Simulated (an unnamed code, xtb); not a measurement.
Isomers of C3H4O4S in order of energy

3 gas-phase structures of C3H4O4S, from a drawn sample of its isomers (lower ones may exist). Each was relaxed with GFN2-xTB; where two conformers were screened, the lower at r2SCAN-D4/def2-SVP is listed:

A. `O=C1CCO[S@](=O)O1`, a singlet
B. `O=C1COS(=O)(=O)C1`, a singlet
C. `O=S1(=O)C=COCO1`, a singlet

Problem. Which do you expect lowest at r2SCAN-D4/def2-SVP, and how would the others follow?

Solution. Calculated order at r2SCAN-D4/def2-SVP: A (0.0), B (96.7), C (155.2) kJ/mol.

Energies above the lowest of each column, in kJ/mol; the last columns are at B3LYP-D3(BJ)/def2-SVP geometries:

| structure | GFN2-xTB | HF/STO-3G | r2SCAN-D4/def2-SVP | B3LYP-D3(BJ)/def2-SVP | CCSD(T)/def2-SVP + ΔMP2/def2-TZVPP |
| --- | --- | --- | --- | --- | --- |
| A | 0.0 | 0.0 | 0.0 | 0.0 | 0.0 |
| B | 116.9 | 593.5 | 96.7 | 109.0 | 30.5 |
| C | 142.5 | 652.7 | 155.2 | 164.5 | 89.4 |

Every level run on A puts it lowest or level with the lowest. Flexible structures stand in one conformer each, not always the lowest. The ΔMP2 step shifts differences by up to 80.8 kJ/mol, which makes them less sure. ΔMP2 is the change of the MP2 energy from the smaller to the larger basis.

Programs: unnamed code, xtb 6.7.1.

Wall times with 12 atoms in the input: unnamed code (15 runs), 0.22 to 36 s each. They ran on 4 threads of Arm Neoverse V1. The hosts were shared, and the unnamed code was a development build.
